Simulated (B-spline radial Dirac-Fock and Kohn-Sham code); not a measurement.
## Photoabsorption cross section of F⁵⁺ by shell

System: fluorine as F⁵⁺ in the configuration [He] 2s2.

The computed values come from a B-spline atomic structure program: a relativistic central-field model (Hartree-Slater potential of the initial state, Latter tail, multipole expansion of the photon field, Dirac-Fock thresholds).

Computed thresholds (eV): K 868.3, L1 154.0.

| photon energy (eV) | total (b) | K (%) | L (%) |
| --- | --- | --- | --- |
| 2000 | 30360 | 93.3 | 6.7 |
| 2610 | 14300 | 92.9 | 7.1 |
| 3790 | 4833 | 92.7 | 7.3 |
| 4000 | 4120 | 92.7 | 7.3 |
| 6000 | 1225 | 92.4 | 7.6 |
| 6870 | 812.5 | 92.3 | 7.7 |
| 9251.7 | 325.2 | 92.3 | 7.7 |
| 12000 | 144.9 | 92.1 | 7.9 |
| 12900 | 115.5 | 92.1 | 7.9 |
| 23900 | 16.22 | 92.0 | 8.0 |
| 35000 | 4.715 | 91.9 | 8.1 |
| 100000 | 0.1508 | 91.8 | 8.2 |

**Question.** With what power of the photon energy does the total fall between 35000 and 100000 eV?

**Answer.** As E^-3.28. The non-relativistic Born limit for an s electron far above threshold is E^-3.5; near threshold and at relativistic energies the fall is slower.
